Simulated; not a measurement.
`CC(F)C(F)(F)F` + fluoromethane → `CC(F)C(F)(F)CF` + H–F  (formal exchange of groups at a C–F bond)

Program: an electronic-structure code. Geometries: PBE0-D4/def2-TZVP. ΔE: electronic, gas phase. CCSD(T)/CBS is the MP2 limit (def2-TZVPP, def2-QZVPP) plus CCSD(T) − MP2 in def2-TZVPP, frozen cores. This one scheme is used for every species. Functionals use def2-TZVPP. One conformer a species, not always the lowest.

```
          level  ΔE (eV)
       BHLYP-D4    -0.04
            PBE     0.00
  HF/def2-TZVPP     0.13
CCSD/def2-TZVPP    -0.11
```

**Question.** What does CCSD(T)/CBS give? (Estimate.)

**Answer.** The program gave: -0.19 eV. The listed levels differ from it by 0.15, 0.19, 0.32, 0.08 eV.

Largest T1 diagnostic among the species: 0.011.

At CCSD(T), def2-SVP lies +0.20 eV from the extrapolated value and def2-TZVPP +0.06 eV. From BLYP to BHLYP (50 % exact exchange), in def2-TZVPP and without D4, ΔE moves by −0.03 eV.

CCSD(T)/CBS has its own doubt, a few kJ/mol and more with outer-core shells, so smaller differences from it don't rank the levels.

Wall times of runs on species here: MP2/def2-QZVPP single point (2 runs), 21 to 33 s each. They ran on 2 to 4 threads of AMD EPYC 7R13 or Arm Neoverse V1, plus one NVIDIA H100 GPU for one of the runs. Shared hosts and GPUs; development build.
